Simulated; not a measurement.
The numbers below are computed, except where a source is named.
Species: Mc. Configuration: [Rn] 5f14 6d10 7s2 7p1 7d2 (a chosen configuration; the ground configuration is not known). Code: a radial shooting solver on a logarithmic mesh with Libxc functionals. Model: Dirac Kohn-Sham, LDA (Slater exchange, Perdew-Wang correlation), spin-unpolarised, spherical densities, point nucleus; open shells fill j = l - 1/2 first.

Normalised radial functions P(r) = r R(r) (large component), r in bohr:

```
   r/bohr * 5f7/2, o 7p3/2 (the largest magnitude, 1.37, reaches the edge; | marks zero, & curves that meet)
 0.000616                             &
 0.000869                             &
 0.001236                             &
 0.001743                             &
 0.002458                             &
 0.003468                             &
 0.004892                             &
   0.0069                             *o
 0.009811                             *o
  0.01384                             *o
  0.01952                             *o
  0.02754                             *o
  0.03884                             |&
  0.05479                            o|  *
  0.07791                           o |      *
   0.1099                            o|           *
    0.155                             | o             *
   0.2187                             |  o        *
   0.3084                          * o|
   0.4351        *                o   |
   0.6186  *                          |o
   0.8727          *                  |     o
    1.231                     *       | o
    1.736                      o    * |
    2.449                 o           *
    3.483                  o          *
    4.912                       o     *
    6.929                           o *
    9.775                             &
    13.79                             &
    19.45                             &
```

5f7/2: eigenvalue -112.11 eV, 1 radial node at r = 0.291 bohr, <r> = 0.666 bohr, 90 % of the charge inside 0.997 bohr. 7p3/2 (empty): eigenvalue -7.398 eV, 5 radial nodes at r = 0.0469, 0.130, 0.286, 0.595, 1.36 bohr, <r> = 3.20 bohr, 90 % of the charge inside 4.72 bohr.

The calculation behind this took 0.34 s of wall time on one thread (processor not recorded).
